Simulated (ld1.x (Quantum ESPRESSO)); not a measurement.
Cutoff test, Mo, TM

ld1.x (Quantum ESPRESSO) 7.5 input, shortened:

```
&input
   title='Mo', zed=42., rel=1, dft='PZ', iswitch=3,
   config='[Kr] 4d5 4f-2 5s0.5 5p0'
 /
 &inputp
   pseudotype=2, tm=.true., lloc=0,
   nlcc=.true.
 /
4
4P  2  1   6.00   0.00  1.95  1.95  0.0
4D  3  2   5.00   0.00  1.75  1.75  0.0
4F  4  3  -2.00   0.20  3.25  3.25  0.0
5S  1  0   0.50   0.00  3.15  3.15  0.0
 &test
   configts(1)='4p6 4d5 5s0.5 5p0'
 /
```

The pseudo-atom Hamiltonian at the reference potential is diagonalised in spherical Bessel functions j_l(qr) that vanish at 20 bohr, with q² up to the cutoff. All-electron valence levels (Ry): 4p -3.0774, 5p -0.2591, 4d -0.5265, 5s -0.5263.

How do the lowest levels (Ry) of each channel move with the cutoff, and are there ghosts?

| cutoff (Ry) | p #1 | p #2 | p #3 | d #1 | d #2 | f #1 | f #2 | s #1 | Σ f·Δε (mRy) |
| --- | --- | --- | --- | --- | --- | --- | --- | --- | --- |
| 8 | -2.1296 | -0.2016 | -0.0248 | -0.1046 | 0.0037 | 0.0306 | 0.1355 | -0.5239 | 7797.4 |
| 10 | -2.5190 | -0.2105 | -0.0269 | -0.1288 | -0.0040 | 0.0306 | 0.1354 | -0.5251 | 5339.6 |
| 15 | -2.9935 | -0.2162 | -0.0281 | -0.2514 | -0.0226 | 0.0306 | 0.1353 | -0.5262 | 1878.7 |
| 18 | -3.0472 | -0.2166 | -0.0282 | -0.3697 | -0.0301 | 0.0306 | 0.1353 | -0.5262 | 965.3 |
| 21 | -3.0685 | -0.2168 | -0.0282 | -0.4297 | -0.0326 | 0.0306 | 0.1353 | -0.5262 | 537.4 |
| 30 | -3.0768 | -0.2170 | -0.0282 | -0.5054 | -0.0351 | 0.0306 | 0.1353 | -0.5263 | 108.9 |
| 35 | -3.0769 | -0.2170 | -0.0282 | -0.5199 | -0.0355 | 0.0306 | 0.1353 | -0.5263 | 36.1 |
| 40 | -3.0771 | -0.2170 | -0.0283 | -0.5249 | -0.0357 | 0.0306 | 0.1353 | -0.5263 | 10.1 |
| 45 | -3.0773 | -0.2170 | -0.0283 | -0.5260 | -0.0357 | 0.0306 | 0.1353 | -0.5263 | 3.4 |
| 55 | -3.0774 | -0.2171 | -0.0283 | -0.5264 | -0.0357 | 0.0306 | 0.1353 | -0.5263 | 0.4 |
| 60 | -3.0774 | -0.2171 | -0.0283 | -0.5264 | -0.0357 | 0.0306 | 0.1353 | -0.5263 | 0.4 |
| 400 | -3.0774 | -0.2171 | -0.0283 | -0.5265 | -0.0357 | 0.0306 | 0.1353 | -0.5263 | 0.0 |

Result: no extra level below or beside the all-electron valence levels (p, d, f, s tested); 10 mRy is reached at 45 Ry and 1 mRy at 50 Ry.

Its largest configuration-test error is -653 meV.

Timing: the calculation behind this took 2.1 s on one thread (processor not recorded).
